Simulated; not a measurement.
Results of a calculation; reference values are marked as such.
No17+, 85 electrons, occupied as [Hg] 5f5.

Code: a radial shooting solver on a logarithmic mesh with Libxc functionals. Model: scalar-relativistic Kohn-Sham, SCAN, spin-polarised, spherical densities, finite nucleus; open shells are filled with parallel spins first (spin-orbit coupling, left out, can overturn this in heavy ions); meta-GGA in the generalised Kohn-Sham scheme; Fermi nuclear charge, rms radius 5.9 fm (estimated from 0.836 A^(1/3) + 0.57 fm).

Energy parts (eV):
part                       energy
total                  -992031.91
kinetic                1226677.18
electron-nucleus      -2535902.43
Hartree                 332387.34
exchange-correlation    -15193.99

Orbitals (lengths in bohr, moments of r in powers of bohr):
orbital  occ.  eigenvalue (eV)       <r^4>
1s up       1        -150452.9   1.106e-07
1s down     1        -150452.9   1.106e-07
2s up       1        -29646.74  0.00001430
2s down     1        -29646.65  0.00001430
2p up       3        -23668.74  0.00001474
2p down     3        -23668.65  0.00001474
3s up       1        -8008.907   0.0005026
3s down     1        -8007.875   0.0005025
3p up       3        -6382.568   0.0006583
3p down     3        -6381.342   0.0006582
3d up       5        -5188.814   0.0005188
3d down     5        -5187.676   0.0005186
4s up       1        -2426.571    0.009615
4s down     1        -2425.768    0.009615
4p up       3        -1895.660     0.01417
4p down     3        -1894.946     0.01415
4d up       5        -1438.243     0.01735
4d down     5        -1437.315     0.01730
4f up       7        -984.1735     0.01706
4f down     7        -982.6585     0.01698
5s up       1        -830.7465      0.1484
5s down     1        -826.3523      0.1471
5p up       3        -657.0537      0.2403
5p down     3        -651.5895      0.2388
5d up       5        -492.7964      0.3912
5d down     5        -486.5866      0.3914
5f up       5        -333.6604      0.7698
6s up       1        -367.4588       1.808
6s down     1        -362.7508       1.844

The highest occupied level is 5f up at -333.66 eV. The density falls to 0.001 e/bohr^3 at r = 2.03 bohr. Summed over all electrons, <r^2> = 17.85 bohr^2, which gives a Langevin (diamagnetic) susceptibility term of -14.1 x 10^-6 cm^3/mol. For comparison, the ionisation energy in NIST's Atomic Spectra Database is 367 eV (theoretical). In exact Kohn-Sham theory the highest level is minus the ionisation energy, but local and semilocal functionals leave it too shallow, through self-interaction and a potential that decays too fast; potentials with the right tail come closer. The spin density at the nucleus is -43.2 e/bohr^3 (1s 0.5, 2s -12.4, 3s -52.8, 4s 51.0, 5s -166.2, 6s 136.8). The electron density at the nucleus is 1.636e+07 e/bohr^3 (large components only).

Empty levels of this run are not shown, since the potential may be unsettled where no density lies.

Run time: the calculation behind this took 0.32 s on one thread (processor not recorded).
